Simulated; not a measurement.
Question: Neutral actinium: order these configurations by energy. Calculated with a radial shooting solver on a logarithmic mesh with Libxc functionals: scalar-relativistic Kohn-Sham, r2SCAN, spin-polarised, spherical densities, finite nucleus; meta-GGA in the generalised Kohn-Sham scheme; Fermi nuclear charge, rms radius of each element as measured or else 0.836 A^(1/3) + 0.57 fm. Open shells are filled with parallel spins first. [Rn] 5f1 6d1 7s1; [Rn] 5f1 7s2; [Rn] 6d1 7s1 7p1; [Rn] 6d1 7s2; [Rn] 6d2 7s1; [Rn] 7s2 7p1.

Answer: From the lowest, in eV above it: [Rn] 6d1 7s2 0.000; [Rn] 6d2 7s1 0.601; [Rn] 7s2 7p1 1.338; [Rn] 6d1 7s1 7p1 1.814; [Rn] 5f1 7s2 2.804; [Rn] 5f1 6d1 7s1 3.674.

Timing: 6 timed runs behind this took 0.35 to 5.5 s of wall time each (median 0.97 s), on one thread (processor not recorded).
